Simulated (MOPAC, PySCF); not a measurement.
[Hf(CH3)2(Br)2], neutral singlet in the gas phase. 

Cartesian coordinates (Å):
```xyz
11

Hf     0.0080    -0.0628    -0.0495
C      0.0123     1.9744    -0.8376
H     -0.6299     2.0751    -1.7323
H      1.0353     2.2835    -1.1242
H     -0.3570     2.6906    -0.0793
C      1.3373     0.1070     1.6753
H      0.9460     0.8427     2.4032
H      2.3445     0.4431     1.3643
H      1.4558    -0.8563     2.2054
Br     1.0988    -1.5653    -1.7408
Br    -2.3036    -0.5830     0.7837
```
Charge 0, multiplicity 1.

All levels are single points at this geometry (r2SCAN-D4/def2-SVP); Pople sets use spherical d functions. Orbital energies aren't observables, and empty levels follow the basis.

```json
[
 {"level": "B3LYP-D3(BJ)/def2-TZVP in PySCF", "HOMO (eV)": "-7.93", "LUMO (eV)": "-1.81", "gap (eV)": "6.11", "dipole (D)": "1.51", "vertical IE, Delta-SCF (eV)": "–"},
 {"level": "PBE-D3(BJ)/def2-TZVP in PySCF", "HOMO (eV)": "-6.82", "LUMO (eV)": "-2.47", "gap (eV)": "4.35", "dipole (D)": "1.51", "vertical IE, Delta-SCF (eV)": "–"},
 {"level": "TPSSh-D3(BJ)/def2-TZVP in PySCF", "HOMO (eV)": "-7.45", "LUMO (eV)": "-2.04", "gap (eV)": "5.41", "dipole (D)": "1.48", "vertical IE, Delta-SCF (eV)": "–"},
 {"level": "B3LYP/6-311+G** (LANL2DZ on Br, Hf) in PySCF", "HOMO (eV)": "-8.20", "LUMO (eV)": "-2.22", "gap (eV)": "5.98", "dipole (D)": "2.01", "vertical IE, Delta-SCF (eV)": "–"},
 {"level": "B3LYP/6-31G* (LANL2DZ on Hf) in PySCF", "HOMO (eV)": "-7.96", "LUMO (eV)": "-2.00", "gap (eV)": "5.97", "dipole (D)": "1.92", "vertical IE, Delta-SCF (eV)": "9.91"},
 {"level": "B3LYP/LANL2DZ in PySCF", "HOMO (eV)": "-8.10", "LUMO (eV)": "-2.06", "gap (eV)": "6.04", "dipole (D)": "2.19", "vertical IE, Delta-SCF (eV)": "–"},
 {"level": "BP86/6-31G* (LANL2DZ on Hf) in PySCF", "HOMO (eV)": "-6.94", "LUMO (eV)": "-2.72", "gap (eV)": "4.22", "dipole (D)": "1.96", "vertical IE, Delta-SCF (eV)": "–"},
 {"level": "M06-2X/6-31G* (LANL2DZ on Hf) in PySCF", "HOMO (eV)": "-9.56", "LUMO (eV)": "-1.01", "gap (eV)": "8.55", "dipole (D)": "2.05", "vertical IE, Delta-SCF (eV)": "–"},
 {"level": "PBE/6-31G* (LANL2DZ on Hf) in PySCF", "HOMO (eV)": "-6.84", "LUMO (eV)": "-2.60", "gap (eV)": "4.24", "dipole (D)": "1.96", "vertical IE, Delta-SCF (eV)": "9.45"},
 {"level": "SVWN5/6-31G* (LANL2DZ on Hf) in PySCF", "HOMO (eV)": "-6.90", "LUMO (eV)": "-2.76", "gap (eV)": "4.14", "dipole (D)": "2.05", "vertical IE, Delta-SCF (eV)": "9.57"},
 {"level": "HF/6-31G* (LANL2DZ on Hf) in PySCF", "HOMO (eV)": "-11.53", "LUMO (eV)": "1.65", "gap (eV)": "13.18", "dipole (D)": "1.88", "vertical IE, Delta-SCF (eV)": "10.13"},
 {"level": "PM6 in MOPAC", "HOMO (eV)": "-10.05", "LUMO (eV)": "-1.81", "gap (eV)": "8.24", "dipole (D)": "3.27", "vertical IE, Delta-SCF (eV)": "–"},
 {"level": "PM7 in MOPAC", "HOMO (eV)": "-10.38", "LUMO (eV)": "-0.20", "gap (eV)": "10.18", "dipole (D)": "2.82", "vertical IE, Delta-SCF (eV)": "–"}
]
```
